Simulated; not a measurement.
The numbers below are computed, except where a source is named.
The polonium ion Po9+, 75 electrons, occupied as [Xe] 4f14 5d7.

Code: a radial shooting solver on a logarithmic mesh with Libxc functionals. Model: non-relativistic Kohn-Sham, TPSS, spin-polarised, spherical densities, point nucleus; open shells are filled with parallel spins first (spin-orbit coupling, left out, can overturn this in heavy ions); meta-GGA in the generalised Kohn-Sham scheme; relativity is left out, which matters for an element this heavy.

Energy parts (hartree):
total: -20658.0139
kinetic: 20653.6427
electron-nucleus: -48755.5673
Hartree: 7815.8377
exchange-correlation: -371.9269

Orbitals (lengths in bohr, moments of r in powers of bohr):
orbital,occ.,eigenvalue (hartree),<r>,<r^2>
1s up,1,-3059.800,0.01801,0.0004333
1s down,1,-3059.800,0.01801,0.0004333
2s up,1,-522.8044,0.07566,0.006706
2s down,1,-522.7866,0.07566,0.006706
2p up,3,-503.9957,0.06389,0.004940
2p down,3,-503.9825,0.06389,0.004939
3s up,1,-129.9287,0.1898,0.04104
3s down,1,-129.9232,0.1898,0.04103
3p up,3,-120.9509,0.1805,0.03766
3p down,3,-120.9446,0.1805,0.03765
3d up,5,-104.2572,0.1572,0.02880
3d down,5,-104.2444,0.1572,0.02880
4s up,1,-33.49696,0.4125,0.1914
4s down,1,-33.48751,0.4125,0.1914
4p up,3,-29.50531,0.4145,0.1946
4p down,3,-29.49403,0.4145,0.1946
4d up,5,-22.14130,0.4166,0.1997
4d down,5,-22.12532,0.4165,0.1996
4f up,7,-12.12584,0.4190,0.2078
4f down,7,-12.10513,0.4184,0.2070
5s up,1,-9.82974,0.8855,0.8734
5s down,1,-9.72018,0.8838,0.8706
5p up,3,-8.40711,0.9323,0.9716
5p down,3,-8.29331,0.9312,0.9701
5d up,5,-5.98193,1.058,1.263
5d down,2,-5.86695,1.061,1.270
6s up,0,-4.13861,1.764,3.446
6s down,0,-4.08853,1.777,3.491
6p up,0,-3.65018,1.896,3.982
6p down,0,-3.60757,1.909,4.032

The highest occupied level is 5d down at -159.65 eV. For comparison, the ionisation energy in NIST's Atomic Spectra Database is 166 eV (theoretical). In exact Kohn-Sham theory the highest level is minus the ionisation energy; the functional's error, spin-orbit coupling or QED terms that a run lacks, the filling of open shells and the uncertainty of a tabulated value can all part the two. Summed over all electrons, <r^2> = 23.51 bohr^2, which gives a Langevin (diamagnetic) susceptibility term of -18.6 x 10^-6 cm^3/mol. Spin moment in Bohr magnetons: 3. Virial ratio -V/T = 2.00021. The electron density at the nucleus is 4.264e+05 e/bohr^3. The spin density at the nucleus is -2.926 e/bohr^3 (1s -0.009, 2s -0.751, 3s -0.477, 4s 1.058, 5s -2.747).

Timing: the run behind this needed 0.2 s on one thread (processor not recorded).
